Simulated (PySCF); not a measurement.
**Two-photon absorption: `InChI=1S/C2H5BrSi2/c3-5-2-1-4/h5H2,4H3`**

Molfile (atoms numbered from 1):
```
C2H5BrSi2
     RDKit          3D

 10  9  0  0  0  0  0  0  0  0999 V2000
    2.4690    0.2426    0.2659 Si  0  0  0  0  0  4  0  0  0  0  0  0
    0.6474    0.0399   -0.0107 C   0  0  0  0  0  0  0  0  0  0  0  0
   -0.5405   -0.0966   -0.2012 C   0  0  0  0  0  0  0  0  0  0  0  0
   -2.3554   -0.2881   -0.4425 Si  0  0  0  0  0  4  0  0  0  0  0  0
   -3.3137    0.2562    1.4998 Br  0  0  0  0  0  0  0  0  0  0  0  0
    2.7138    1.6406    0.6226 H   0  0  0  0  0  0  0  0  0  0  0  0
    2.8606   -0.6713    1.3398 H   0  0  0  0  0  0  0  0  0  0  0  0
    3.1272   -0.1068   -0.9957 H   0  0  0  0  0  0  0  0  0  0  0  0
   -2.7253   -1.6750   -0.6857 H   0  0  0  0  0  0  0  0  0  0  0  0
   -2.8742    0.6632   -1.4148 H   0  0  0  0  0  0  0  0  0  0  0  0
  1  2  1  0
  2  3  3  0
  3  4  1  0
  4  5  1  0
  1  6  1  0
  1  7  1  0
  1  8  1  0
  4  9  1  0
  4 10  1  0
M  END
```

Method: TDDFT CAM-B3LYP/def2-SVPD excited states, vertical, gas phase in PySCF 2.14.0. Geometry: GFN2-xTB.

The calculation is non-relativistic, which matters for the atoms heavier than Zn.

(1) How strongly do the lowest singlets absorb one photon, and two photons of half the energy?

Answers

(1) δ for parallel linear polarisation; σ at the peak of a Lorentzian of half width 0.1 eV, single beam; Ω is circular over linear.
| state | E (eV) | f | photon λ (nm) | δ (au) | σ (GM) | Ω | main |
| --- | --- | --- | --- | --- | --- | --- | --- |
| S1 | 5.50 | 0.000 | 451 | <0.1 | 0.00 | – | HOMO−2→LUMO 0.50, HOMO−1→LUMO 0.26 |
| S2 | 5.75 | 0.021 | 431 | 6.81 | 0.08 | 0.46 | HOMO→LUMO 0.45, HOMO−2→LUMO+1 0.26 |
| S3 | 5.82 | 0.002 | 426 | 0.13 | 0.00 | 1.50 | HOMO→LUMO+1 0.55, HOMO−3→LUMO+1 0.26 |
| S4 | 6.35 | 0.010 | 391 | 0.1 | 0.00 | 1.50 | HOMO−1→LUMO 0.61, HOMO−2→LUMO 0.30 |
| S5 | 6.47 | 0.038 | 383 | 14.6 | 0.22 | 1.02 | HOMO−3→LUMO 0.54, HOMO→LUMO 0.32 |

Among these, the strongest one-photon state is S5, the strongest two-photon state S5, with a dipole change of 4.8 D (relaxed, norm of the difference vector).

Run time: the PySCF run behind this (10 atoms in its input) took 20 s of wall time on one thread of AMD EPYC 7B13. The host was shared with other jobs.
